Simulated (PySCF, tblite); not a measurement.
Isomers of C7H8N2O. Method: GFN2-xTB as coded in tblite; computed harmonic values from a numerical Hessian at the method's own geometry, unscaled. Errors from tens to a few hundred cm⁻¹ against measured bands are possible. One conformer each.

Electronic energies: PBE0/pcSseg-1 single points on the GFN2-xTB geometries (PySCF, gas phase).

```csv
SMILES,"electronic energy, lowest = 0 (kJ/mol)"
C[C@@]1(C(N)=O)C=C1CC#N,146.3
C[C@@H]1C=C(C#N)CN1C=O,0.0
CC(=O)/N=C(C)/C=C\C#N,74.3
CC(=O)c1cc(C)cnn1,21.8
O=Cc1ccnn1C1CC1,77.0
CC(=O)c1ccnnc1C,44.7
```

**Question.** How do GFN2-xTB zero-point energies change the relative energies?

**Answer.** 
```csv
SMILES,ZPE (kJ/mol),of it from modes above 1550 cm⁻¹,electronic (kJ/mol),"with ZPE, lowest = 0 (kJ/mol)",lowest mode (cm⁻¹),rings
C[C@@H]1C=C(C#N)CN1C=O,361.4,176.8,0.0,0.0,53,1
CC(=O)c1cc(C)cnn1,358.4,156.3,21.8,18.8,11,1
CC(=O)c1ccnnc1C,359.2,156.3,44.7,42.4,24,1
CC(=O)/N=C(C)/C=C\C#N,352.4,190.3,74.3,65.3,42,0
O=Cc1ccnn1C1CC1,365.6,157.9,77.0,81.2,44,2
C[C@@]1(C(N)=O)C=C1CC#N,353.2,187.0,146.3,138.1,21,1
```

The zero-point energies span 13.2 kJ/mol, from `CC(=O)/N=C(C)/C=C\C#N` to `O=Cc1ccnn1C1CC1`. The order is unchanged.

**Question.** And how do the electronic energies of GFN2-xTB itself compare?

**Answer.** `C[C@@H]1C=C(C#N)CN1C=O` 0.0; `CC(=O)c1cc(C)cnn1` 2.7; `CC(=O)c1ccnnc1C` 13.3; `CC(=O)/N=C(C)/C=C\C#N` 88.0; `O=Cc1ccnn1C1CC1` 6.8; `C[C@@]1(C(N)=O)C=C1CC#N` 198.8 kJ/mol, lowest = 0. Against the energies above, taken from the same isomer `C[C@@H]1C=C(C#N)CN1C=O`, the largest difference is 70.2 kJ/mol.

**Question.** What do entropy and thermal enthalpy add at 298.15 K and 1 bar (rigid rotor, harmonic oscillator, one conformer each)?

**Answer.** 
| SMILES | point group | symmetry number | S (J/(mol K)) | H − H(0) (kJ/mol) | ZPE + H − H(0) − TS (kJ/mol) |
| --- | --- | --- | --- | --- | --- |
| C[C@@H]1C=C(C#N)CN1C=O | C1 | 1 | 405.9 | 28.13 | 268.5 |
| CC(=O)/N=C(C)/C=C\C#N | C1 | 1 | 450.1 | 32.69 | 250.9 |
| O=Cc1ccnn1C1CC1 | Cs | 1 | 389.0 | 25.42 | 275.0 |

Not tabulated: `CC(=O)c1cc(C)cnn1` (lowest mode only 11 cm⁻¹); `CC(=O)c1ccnnc1C` (lowest mode only 24 cm⁻¹); `C[C@@]1(C(N)=O)C=C1CC#N` (lowest mode only 21 cm⁻¹).

Wall times with 18 atoms in the input, where recorded: PBE0/pcSseg-1 NMR shielding in PySCF (6 runs), 32 s to 1.7 min each. They ran on one thread of various AMD EPYC and Arm Neoverse processors (where recorded). The times give a sense of scale. Some hosts were shared with other jobs.
